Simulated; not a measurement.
Exchange energies: the exact (Fock) value of the Kohn-Sham orbitals and density-functional approximations, in hartree. Species: Lu+ [Xe] 4f14 6s2; Rg [Rn] 5f14 6d10 7s1; Ru3+ [Kr] 4d5. Calculated with a radial shooting solver on a logarithmic mesh with Libxc functionals: non-relativistic Kohn-Sham, PBE, spin-polarised, spherical densities, point nucleus. Every spin shell is full or empty, so the densities are truly spherical. Functionals are evaluated on that one density, not self-consistently.

functional,Lu+,Rg,Ru3+
exact,-282.260,-586.915,-128.350
LDA,-271.51,-567.58,-121.71
PBE,-281.93,-584.85,-127.74
WC,-281.05,-583.60,-127.13
SOGGA,-277.54,-577.52,-125.23
B86b,-282.96,-586.60,-128.31
G96,-284.19,-589.57,-128.74
revTPSS,-280.30,-581.65,-127.17
SCAN,-282.97,-586.58,-128.59
r2SCAN,-282.28,-585.33,-128.23
MVS,-282.86,-586.95,-128.41

Time and hardware: 3 timed runs behind this needed 0.2 to 0.35 s of wall time each, on one thread (processor not recorded).
